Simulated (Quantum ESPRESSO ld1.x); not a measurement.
The run below uses ld1.x (Quantum ESPRESSO 7.5).

```
 &input
    zed=94.0,
    iswitch=1,
    rel=1,
    dft='PZ',
    config='[Xe] 4f14 5d4 6s2',
    verbosity='high',
    prefix='ld1',
    max_out_wfc=37,
    file_charge='ld1.rho',
 /
```

Command: `OMP_NUM_THREADS=1 ld1.x < ld1.in > ld1.out`

Output:

```
     Program LD1 v.7.5 starts

     --------------------------- All-electron run ----------------------------

     scalar relativistic calculation

     atomic number is 94.00
     dft =PZ   lsd =0 sic =0 latt =0  beta=0.20 tr2=1.0E-14
     Exchange-correlation= PZ
                           (   1   1   0   0   0   0   0)
     mesh =2145 r(mesh) = 100.35413 a.u. xmin = -8.00 dx = 0.00800
     1 Ry =  13.60569312 eV, c = 137.03599908

     n l     nl                  e(Ry)          e(Ha)          e(eV)
     1 0     1S 1( 2.00)   -9024.290476366   -4512.145238183-122781.7268742
     2 0     2S 1( 2.00)   -1728.792080026    -864.396040013 -23521.4145143
     2 1     2P 1( 6.00)   -1430.423601223    -715.211800612 -19461.9045541
     3 0     3S 1( 2.00)    -464.298650593    -232.149325296  -6317.1049574
     3 1     3P 1( 6.00)    -381.956428042    -190.978214021  -5196.7819463
     4 0     4S 1( 2.00)    -143.795604597     -71.897802299  -1956.4388686
     4 1     4P 1( 6.00)    -116.834458095     -58.417229048  -1589.6137830
     3 2     3D 1(10.00)    -313.204189818    -156.602094909  -4261.3600915
     5 0     5S 1( 2.00)     -55.786718342     -27.893359171   -759.0169701
     5 1     5P 1( 6.00)     -46.752293447     -23.376146724   -636.0973574
     4 2     4D 1(10.00)     -90.671944725     -45.335972362  -1233.6546548
     4 3     4F 1(14.00)     -63.289033501     -31.644516751   -861.0911679
     5 2     5D 1( 4.00)     -37.279519194     -18.639759597   -507.2136979
     6 0     6S 1( 2.00)     -28.716073652     -14.358036826   -390.7020858

     final scf error:  1.3E-15 reached in  24 iterations

     Etot =  -58825.061355 Ry,  -29412.530677 Ha, -800355.732734 eV

     Ekin =   69987.598997 Ry,   34993.799498 Ha,  952229.794364 eV
     Encl = -147201.815052 Ry,  -73600.907526 Ha,-2002782.722743 eV
     Eh   =   19304.850691 Ry,    9652.425345 Ha,  262655.874282 eV
     Exc  =    -915.695990 Ry,    -457.847995 Ha,  -12458.678636 eV

     normalization and overlap integrals

     s(1S/1S) =  1.000000  <r> =   0.0132  <r2> =    0.0002  r(max) =   0.0078
     s(1S/2S) = -0.057234
     s(1S/3S) = -0.024983
     s(1S/4S) = -0.012771
     s(1S/5S) = -0.006736
     s(1S/6S) = -0.004033
     s(2S/2S) =  1.000000  <r> =   0.0554  <r2> =    0.0037  r(max) =   0.0467
     s(2S/3S) = -0.016531
     s(2S/4S) = -0.008029
     s(2S/5S) = -0.004182
     s(2S/6S) = -0.002495
     s(2P/2P) =  1.000000  <r> =   0.0520  <r2> =    0.0033  r(max) =   0.0401
     s(2P/3P) = -0.012362
     s(2P/4P) = -0.005735
     s(2P/5P) = -0.002936
     s(3S/3S) =  1.000000  <r> =   0.1431  <r2> =    0.0235  r(max) =   0.1322
     s(3S/4S) = -0.005983
     s(3S/5S) = -0.002989
     s(3S/6S) = -0.001763
     s(3P/3P) =  1.000000  <r> =   0.1479  <r2> =    0.0254  r(max) =   0.1354
     s(3P/4P) = -0.004891
     s(3P/5P) = -0.002400
     s(4S/4S) =  1.000000  <r> =   0.3085  <r2> =    0.1073  r(max) =   0.2943
     s(4S/5S) = -0.002203
     s(4S/6S) = -0.001256
     s(4P/4P) =  1.000000  <r> =   0.3330  <r2> =    0.1258  r(max) =   0.3162
     s(4P/5P) = -0.001812
     s(3D/3D) =  1.000000  <r> =   0.1346  <r2> =    0.0212  r(max) =   0.1109
     s(3D/4D) = -0.003604
     s(3D/5D) = -0.001666
     s(5S/5S) =  1.000000  <r> =   0.6183  <r2> =    0.4260  r(max) =   0.5997
     s(5S/6S) = -0.000872
     s(5P/5P) =  1.000000  <r> =   0.6825  <r2> =    0.5204  r(max) =   0.6601
     s(4D/4D) =  1.000000  <r> =   0.3441  <r2> =    0.1361  r(max) =   0.3188
     s(4D/5D) = -0.001407
     s(4F/4F) =  1.000000  <r> =   0.3360  <r2> =    0.1314  r(max) =   0.2738
     s(5D/5D) =  1.000000  <r> =   0.7548  <r2> =    0.6402  r(max) =   0.7209
     s(6S/6S) =  1.000000  <r> =   1.1056  <r2> =    1.3547  r(max) =   1.1104

     ------------------------ End of All-electron run ------------------------
```

Run on one thread of a shared host, so times are rough (Intel(R) Xeon(R) Processor @ 2.60GHz): 0.75 s of CPU time, 0.8 s wall, 24 iterations on 2145 mesh points.
